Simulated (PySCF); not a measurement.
## A ladder of Hamiltonians for Ra⁸⁴⁺ (radium, charge +84)

Occupied: 1s1/2, 2s1/2. Hartree-Fock calculated with PySCF 2.14 in an uncontracted even-tempered set (15 s from 27 bohr⁻², ratio 2.7; 13 p from 32 bohr⁻², ratio 2.7), Gaussian nucleus throughout. NR is non-relativistic, sf-X2C the spin-free one-electron X2C Hamiltonian, X2C adds the bare one-electron spin-orbit term, X2C-SNSO screens it by Boettger's factors, DC is four-component Dirac-Coulomb, and the Gaunt and Breit terms are added at first order (total energies over the DC spinors, levels after relaxing the spinors in that mean field). QED terms are absent. Levels marked empty are virtual spinors of this ion.

```tsv
Hamiltonian	E (hartree)	E − E(DC) (hartree)	CPU seconds
NR	-9541.3729	1306.3515	0.2
sf-X2C	-10840.6036	7.1209	0.11
X2C	-10840.6036	7.1209	0.11
X2C-SNSO	-10840.6036	7.1209	0.11
DC	-10847.7244	0.0000	2.3
DC+Gaunt	-10834.6394	13.0851	4.4
DC+Breit	-10834.9413	12.7831	33
```

```
   level (eV)         NR     sf-X2C        X2C   X2C-SNSO         DC   DC+Gaunt   DC+Breit
        1s1/2  -102921.0  -116029.0  -116029.0  -116029.0  -116197.7  -115885.0  -115888.9
        2s1/2   -25037.2   -29099.0   -29099.0   -29099.0   -29121.8   -29082.2   -29086.3
2p1/2 (empty)   -24535.1   -25965.6   -28473.6   -28400.2   -28429.7   -28358.3   -28367.0
2p3/2 (empty)   -24535.1   -25965.6   -25069.4   -25088.0   -25092.7   -25057.4   -25066.2
3s1/2 (empty)   -10838.3   -12221.3   -12221.3   -12221.3   -12227.5   -12216.5   -12218.2
```

```tsv
interval (eV)	X2C	X2C-SNSO	DC	DC+Gaunt	DC+Breit
2p3/2 − 2p1/2	3404	3312	3337	3301	3301
```

Weight of the small component: 1s1/2 0.115, 2s1/2 0.0287, 2p1/2 0.0285, 2p3/2 0.0250, 3s1/2 0.0121.

Koopmans' value for the highest occupied level at DC+Breit: 29086.3 eV, against an ionisation energy of 29050 ± 200 eV (theoretical estimate listed by NIST; NIST Atomic Spectra Database, ionization energies); the former lacks relaxation, correlation, QED and recoil.

The whole ladder took 41 s of wall time on 1 thread of Intel(R) Xeon(R) Platinum 8488C (shared host), launched as `OMP_NUM_THREADS=1 python relrun2.py TASK.json OUT` (a driver that calls PySCF for each Hamiltonian).
